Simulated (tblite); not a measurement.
Start geometry of `CC[SiH2]C/C=C(/F)[SiH3]` from a force field or distance geometry (Å):
```
atom  x, y, z in Å
C1    -2.8877    0.4775   -1.3973
C2    -1.4918    0.3614   -0.8425
Si3   -1.3701    0.1929    1.0362
C4     0.4118    0.0989    1.5949
C5     1.1594   -1.1235    1.1190
C6     2.1981   -1.1824    0.2627
F7     2.6902   -2.4196    0.0064
Si8    3.0687    0.1968   -0.6026
H9    -2.8545    0.5662   -2.4860
H10   -3.4121    1.3647   -0.9991
H11   -3.5064   -0.3997   -1.1524
H12   -0.9113    1.2319   -1.1382
H13   -1.0079   -0.5134   -1.2776
H14   -2.0170    1.3781    1.6604
H15   -2.1208   -1.0069    1.4761
H16    0.9132    1.0217    1.3315
H17    0.4216    0.0711    2.7030
H18    0.8166   -2.0802    1.5196
H19    2.0619    1.1357   -1.1742
H20    3.9190    0.9592    0.3471
H21    3.9102   -0.3133   -1.7077
```

Q: What comes out of this run: GFN2-xTB geometry optimisation, gas phase (tblite 0.8.0)?

A: 
```
atom  x, y, z in Å
C1    -2.757    0.431   -1.406
C2    -1.355    0.354   -0.811
Si3   -1.350    0.238    1.085
C4     0.463    0.070    1.685
C5     1.086   -1.156    1.139
C6     2.022   -1.166    0.197
F7     2.452   -2.395   -0.238
Si8    2.893    0.280   -0.656
H9    -2.717    0.491   -2.492
H10   -3.282    1.308   -1.036
H11   -3.337   -0.448   -1.135
H12   -0.788    1.231   -1.129
H13   -0.838   -0.512   -1.231
H14   -1.925    1.446    1.692
H15   -2.118   -0.932    1.531
H16    1.037    0.947    1.388
H17    0.461    0.023    2.774
H18    0.711   -2.097    1.525
H19    1.912    1.089   -1.386
H20    3.550    1.109    0.359
H21    3.871   -0.294   -1.576
```

The energy falls by 16.4 kJ/mol over 76 L-BFGS steps, the largest force on an atom goes from 1.76 to 0.008 eV/Å, and the atoms move by 0.182 Å rms after alignment. The bond that changes most is Si3–C4 (SiH2 silicon to sp3 carbon bound to silicon), which lengthens by 0.048 Å. Bonds longer at the end by more than 0.005 Å: 6 of 20; shorter: 11. Among the angles that change most is C6–Si8–H21, from 111.1° to 107.0°. Among the dihedrals that turn most is F7–C6–Si8–H21, from 16° to -2°. Rotational constants go from 1986, 614.7, 570.1 to 1869, 672.6, 622.5 MHz. The orientation of the end geometry is arbitrary; only internal coordinates are fixed.

Hardware: an Arm Neoverse N1 with one thread, no GPU, on a shared host. Cost: 1.2 s of wall time.

Its GFN2-xTB frequencies are all real (lowest 34 cm⁻¹). One conformer, not necessarily the lowest. 3 starts were optimised and ended at 0.00, 0.50 and 0.51 kcal/mol (GFN2-xTB); the lowest of these is shown.

All values are computed, not measured.
